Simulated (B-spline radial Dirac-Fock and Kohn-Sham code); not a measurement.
Dipole and non-dipole photoemission parameters of Mc 5d5/2

System: the free moscovium atom in the configuration [Rn] 5f14 6d10 7s2 7p3 (predicted ground configuration); threshold 328.0 eV (orbital energy of the model). Model: Dirac-Hartree-Slater photoionisation with a Latter tail; cross sections with all multipoles, angular parameters from the dipole term and its interference with E2. Program: a radial B-spline solver.

For linearly polarised light dσ/dΩ = σ/(4π) [1 + β P₂(cos θ) + (δ + γ cos²θ) sin θ cos φ], with θ from the polarisation vector and φ the angle between the beam and the projection of the electron momentum on the plane normal to the polarisation.

| hν (eV) | σ (kb) | β | γ | δ |
| --- | --- | --- | --- | --- |
| 380 | 211 | 0.014 | -0.491 | 0.165 |
| 483 | 181 | -0.914 | 0.193 | -0.055 |
| 600 | ? | ? | ? | ? |
| 626 | 184 | -0.451 | -0.145 | 0.086 |
| 631 | 184 | -0.431 | -0.143 | 0.089 |
| 1253.6 | 122 | 0.817 | 0.328 | 0.043 |
| 1350 | 112 | 0.896 | 0.323 | 0.033 |
| 1420 | 105 | 0.945 | 0.313 | 0.027 |
| 1700 | 83.5 | 1.095 | 0.248 | 0.011 |
| 2000 | 65.9 | 1.201 | 0.167 | 0.003 |
| 3020 | 32.6 | 1.373 | -0.012 | 0.001 |
| 3240 | 28.6 | 1.391 | -0.027 | 0.003 |
| 5414.7 | 9.83 | 1.450 | 0.089 | 0.028 |
| 5990 | 7.80 | 1.448 | 0.161 | 0.034 |
| 6000 | 7.77 | 1.448 | 0.162 | 0.035 |
| 6630 | 6.14 | 1.443 | 0.247 | 0.042 |
| 15000 | 0.715 | 1.295 | 1.376 | 0.145 |

Q: Give the values at 600 eV.

A: σ = 184 kb, β = -0.557, γ = -0.143, δ = 0.070.

Values without a named source are computed, but for edge energies of neutral atoms, which are taken from tables.
